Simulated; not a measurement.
Reactions of C3H10BN (`CBC(C)N`).

Computed with an electronic-structure code on PBE0-D4/def2-TZVP structures; ΔE is electronic, products minus reactants. CCSD(T)/CBS is the MP2 limit (def2-TZVPP, def2-QZVPP) plus CCSD(T) − MP2 in def2-TZVPP, frozen cores. This one scheme is used for every species. Functionals use def2-TZVPP. Elements past krypton have def2 core potentials. For Se, Sn outer-core shells are correlated without core-valence functions, which leaves a few kJ/mol of doubt a bond. Scalar relativity is left out up to krypton. One conformer a species, not always the lowest.

```json
{"reaction": "`CBC(C)N` + `[SiH3]S` → `CBS[SiH3]` + `CCN`", "HF/CBS(def2) (kJ/mol)": "-93", "MP2/CBS(def2) (kJ/mol)": "-99", "PBE0-D4 (kJ/mol)": "-98", "CCSD(T)/CBS(def2) (kJ/mol)": "-95"}
{"reaction": "`CBC(C)N` + HCl → `CBCl` + `CCN`", "HF/CBS(def2) (kJ/mol)": "-117", "MP2/CBS(def2) (kJ/mol)": "-105", "PBE0-D4 (kJ/mol)": "-105", "CCSD(T)/CBS(def2) (kJ/mol)": "-103"}
{"reaction": "`CBC(C)N` + NH₃ → `CC(N)N` + `BC`", "HF/CBS(def2) (kJ/mol)": "34", "MP2/CBS(def2) (kJ/mol)": "54", "PBE0-D4 (kJ/mol)": "52", "CCSD(T)/CBS(def2) (kJ/mol)": "51"}
{"reaction": "`CBC(C)N` + `O[SiH2][SiH3]` → `CBO[SiH2][SiH3]` + `CCN`", "HF/CBS(def2) (kJ/mol)": "-158", "MP2/CBS(def2) (kJ/mol)": "-141", "PBE0-D4 (kJ/mol)": "-140", "CCSD(T)/CBS(def2) (kJ/mol)": "-143"}
{"reaction": "`CBC(C)N` + `N[Si](O)(F)Cl` → `CN[Si](O)(F)Cl` + `CBCN`", "HF/CBS(def2) (kJ/mol)": "34", "MP2/CBS(def2) (kJ/mol)": "48", "PBE0-D4 (kJ/mol)": "40", "CCSD(T)/CBS(def2) (kJ/mol)": "45"}
{"reaction": "`CBC(C)N` + `[OH][SnH]([Cl])[Cl]` → `C[O][SnH]([Cl])[Cl]` + `CBCN`", "HF/CBS(def2) (kJ/mol)": "46", "MP2/CBS(def2) (kJ/mol)": "64", "PBE0-D4 (kJ/mol)": "57", "CCSD(T)/CBS(def2) (kJ/mol)": "59"}
{"reaction": "`CBC(C)N` + H–F → `CBC(C)F` + NH₃", "HF/CBS(def2) (kJ/mol)": "-18", "MP2/CBS(def2) (kJ/mol)": "13", "PBE0-D4 (kJ/mol)": "-1", "CCSD(T)/CBS(def2) (kJ/mol)": "4"}
{"reaction": "`CBC(C)N` + `OC=[Se]` → `CBOC=[Se]` + `CCN`", "HF/CBS(def2) (kJ/mol)": "-140", "MP2/CBS(def2) (kJ/mol)": "-128", "PBE0-D4 (kJ/mol)": "-122", "CCSD(T)/CBS(def2) (kJ/mol)": "-129"}
{"reaction": "`CBC(C)N` + H₂S → `CBS` + `CCN`", "HF/CBS(def2) (kJ/mol)": "-101", "MP2/CBS(def2) (kJ/mol)": "-101", "PBE0-D4 (kJ/mol)": "-103", "CCSD(T)/CBS(def2) (kJ/mol)": "-99"}
{"reaction": "`CBC(C)N` + CH₃NH₂ → `CNC(C)N` + `BC`", "HF/CBS(def2) (kJ/mol)": "30", "MP2/CBS(def2) (kJ/mol)": "37", "PBE0-D4 (kJ/mol)": "39", "CCSD(T)/CBS(def2) (kJ/mol)": "37"}
```

Largest T1 diagnostic: 0.017, for `CBOC=[Se]`.

Wall-clock times of runs on species here (2 to 15 atoms): PBE0-D4/def2-TZVPP single point (24 runs), 0.15 to 5.5 s each on 2 to 4 threads; CCSD(T)/def2-QZVPP single point (6 runs), 0.75 to 10 s each on 2 threads, plus one NVIDIA H100 GPU for 2 of the runs; PBE0-D4/def2-TZVP relaxation (24 runs), 0.6 s to 3.9 min each on 2 to 4 threads; CCSD(T)/def2-TZVPP single point (24 runs), 0.25 s to 18 min each on 2 to 4 threads, plus one NVIDIA H100 GPU for 2 of the runs; MP2/def2-QZVPP single point (18 runs), 4.9 to 51 s each on 2 to 4 threads; PBE0-D4/def2-TZVP vibrational analysis (19 runs), 1.2 s to 4.3 min each on 2 to 4 threads. They ran on various AMD EPYC, Arm Neoverse and Intel Xeon processors (where recorded). Some hosts and some GPUs were shared, so the times are rough. The program was a development build.
